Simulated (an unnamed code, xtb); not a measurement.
# H5NSSn: which of two structures lies lower

We compare a, a singlet given by its coordinates, with b, a singlet given by its coordinates. Both are isolated molecules in the gas phase, relaxed with PBE-D3(BJ)/def2-SVP.

a (Å):

```xyz
8

N     0.3438   -0.8463   -0.0461
S     2.9228    1.1685    0.1533
Sn    1.3557    0.5857   -1.7617
H     1.0063   -0.5699    0.7012
H    -0.6138   -0.6411    0.2671
H     0.4282   -1.8593   -0.2014
H     2.3674   -0.8732   -2.0860
H     2.3043    2.3471    0.4476
```

Close contacts (Å): N1–Sn3 2.45, S2–Sn3 2.54, N1–H4 1.04, N1–H5 1.03, N1–H6 1.03, S2–H8 1.36, Sn3–H7 1.80.

b (Å):

```tsv
atom	x (Å)	y (Å)	z (Å)
N	0.7639	-1.2278	-0.4768
S	2.2072	1.5702	-1.4020
Sn	0.1000	1.0899	-0.0297
H	1.0554	-1.7904	0.3329
H	0.1480	-1.7994	-1.0695
H	1.0630	0.8842	1.4894
H	3.0676	1.4451	-0.3544
H	1.6041	-0.9676	-1.0254
```

Close contacts (Å): N1–Sn3 2.45, S2–Sn3 2.56, N1–H4 1.03, N1–H5 1.03, N1–H8 1.04, S2–H7 1.36, Sn3–H6 1.81.

Energies in hartree; the thermal terms are from PBE-D3(BJ)/def2-SVP harmonic frequencies (ideal gas, rigid rotor, one conformer each, 298.15 K, 1 atm) and include the zero-point energy:

|  | a | b |
| --- | --- | --- |
| E, CCSD(T)/def2-TZVP | −669.087846 | −669.085631 |
| zero-point energy | 0.051617 | 0.051322 |
| H(298 K) − E | 0.059016 | 0.058794 |
| G(298 K) − E | 0.020509 | 0.020153 |

**Question.** Work out ΔE, ΔE₀, ΔH and ΔG for a → b in kJ/mol (1 Eh = 2625.50 kJ/mol) and the equilibrium ratio [b]/[a].

**Answer.** 1. ΔE = −669.085631 − (−669.087846) = +0.002215 Eh = +5.82 kJ/mol.
2. ΔE₀ = ΔE + ΔZPE = +0.002215 + (−0.000295) Eh = +5.04 kJ/mol.
3. ΔH = ΔE + (−0.000222) Eh = +5.23 kJ/mol.
4. ΔG = ΔE + (−0.000356) Eh = +4.88 kJ/mol, so ΔS = (ΔH − ΔG)/T = +1.2 J/(mol K).
5. kT = 0.9442 mEh, so K = [b]/[a] = exp(−ΔG/kT) = exp(−1.97) ≈ 0.14.

Structure a is favoured at this temperature. An error of 4 kJ/mol in ΔG would change K by a factor of 5. Mirror images and further conformers aren't counted.

Other levels gave ΔE = +5.1 (PBE-D3(BJ)/def2-SVP); +5.6 (HF/def2-TZVP); +6.5 (MP2/def2-TZVP) kJ/mol. The correlated steps freeze 10 core orbitals; the filled d shell of Sn is correlated, in a basis made for valence electrons. Atoms past krypton carry core potentials in the def2 sets, without spin–orbit terms. Programs: unnamed code.

The unnamed code was a development build.
